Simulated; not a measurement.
All-electron atom: Ac65+ in [Ar] 3d5 7d1 (not the ground configuration). Method: scalar-relativistic Kohn-Sham, r2SCAN, spin-polarised, spherical densities, finite nucleus; open shells are filled with parallel spins first (spin-orbit coupling, left out, can overturn this in heavy ions); meta-GGA in the generalised Kohn-Sham scheme; Fermi nuclear charge, rms radius 5.6697 fm; computed with a radial shooting solver on a logarithmic mesh with Libxc functionals.

Normalised radial functions P(r) = r R(r), r in bohr:

| r | 2p down | 3s up | 3p up |
|---|---|---|---|
| 0.002541 | 0.1569 | 0.9177 | 0.0871 |
| 0.003821 | 0.2983 | 1.0717 | 0.1653 |
| 0.005747 | 0.5568 | 1.1339 | 0.3073 |
| 0.008642 | 1.0057 | 0.9880 | 0.5505 |
| 0.013 | 1.7195 | 0.4941 | 0.9252 |
| 0.0197 | 2.7153 | -0.4202 | 1.4043 |
| 0.02963 | 3.7072 | -1.4279 | 1.7381 |
| 0.04455 | 4.1194 | -1.7013 | 1.4233 |
| 0.067 | 3.3615 | -0.3343 | -0.0272 |
| 0.1007 | 1.7334 | 2.0533 | -2.0778 |
| 0.1527 | 0.4404 | 2.8962 | -2.8110 |
| 0.2297 | 0.0415 | 1.4440 | -1.5173 |
| 0.3454 | 0.0009 | 0.2305 | -0.2844 |
| 0.5194 | 0.0000 | 0.0076 | -0.0121 |
| 0.781 | 0.0000 | 0.0000 | -0.0001 |
| 1.184 | 0.0000 | 0.0000 | 0.0000 |
| 1.78 | 0.0000 | 0.0000 | 0.0000 |
| 2.677 | 0.0000 | 0.0000 | 0.0000 |

2p down: eigenvalue -21342 eV, 0 radial nodes, <r> = 0.0552 bohr, 90 % of the charge inside 0.0901 bohr. 3s up: eigenvalue -9230.6 eV, 2 radial nodes at r = 0.0166, 0.0711 bohr, <r> = 0.149 bohr, 90 % of the charge inside 0.218 bohr. 3p up: eigenvalue -8323.8 eV, 1 radial node at r = 0.0666 bohr, <r> = 0.151 bohr, 90 % of the charge inside 0.224 bohr.

Timing: the calculation behind this needed 0.12 s of wall time on one thread (processor not recorded).
